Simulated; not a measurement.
Results of a calculation; reference values are marked as such.
How relativity changes the ionisation of the fermium ion Fm54+ ([Kr] 4d10) to Fm55+ ([Kr] 4d9). Spin-unpolarised spherical Kohn-Sham, BLYP, point nucleus unless stated (finite: rms radius 5.8852 fm), a radial shooting solver on a logarithmic mesh with Libxc functionals. A level marked "c x" has the speed of light scaled by that factor and shares open shells by 2j + 1; other Dirac levels either fill j = l - 1/2 first or share by 2j + 1.

| level | E(Fm54+) (hartree) | E(Fm55+) (hartree) | IE (eV) | HOMO | <r> HOMO (bohr) |
|---|---|---|---|---|---|
| non-rel. | -29210.0027 | -29084.4581 | 3416.2 | 4d | 0.2862 |
| scalar-rel. | -32645.7173 | -32519.2459 | 3441.5 | 4d | 0.2819 |
| scalar-rel., finite nucleus | -32604.8220 | -32478.3440 | 3441.6 | 4d | 0.2819 |
| Dirac, 2j+1 shares | -32834.0183 | -32707.6177 | 3439.5 | 4d5/2 | 0.2850 |
| Dirac, low j first | -32834.0183 | -32708.8970 | 3404.7 | 4d5/2 | 0.2850 |
| Dirac, 2j+1 shares, finite nucleus | -32792.0087 | -32665.6005 | 3439.7 | 4d5/2 | 0.2850 |
| Dirac, c x 1.5 | -30533.6232 | -30407.6435 | 3428.1 | 4d5/2 | 0.2855 |
| Dirac, c x 2 | -29914.6795 | -29788.8826 | 3423.1 | 4d5/2 | 0.2858 |
| Dirac, c x 5 | -29316.8184 | -29191.2324 | 3417.4 | 4d5/2 | 0.2861 |

NIST Atomic Spectra Database: 3403 eV (theoretical). The relativistic part of the total energy of Fm54+ is -3582 hartree (Dirac, 2j+1 shares, finite nucleus), 12 % of the non-relativistic value. Spin polarisation and multiplet splitting of open shells are left out at every level.

Beside tabulated values, note that relativity, absent from the non-relativistic runs, is large for the heavy elements, and spin-unpolarised runs miss the spin-polarisation part of the exchange energy of open shells, and scalar-relativistic runs lack spin-orbit coupling.

Run times: 18 timed runs behind this needed 0.08 to 0.26 s of wall time each (median 0.14 s), on one thread (processor not recorded).
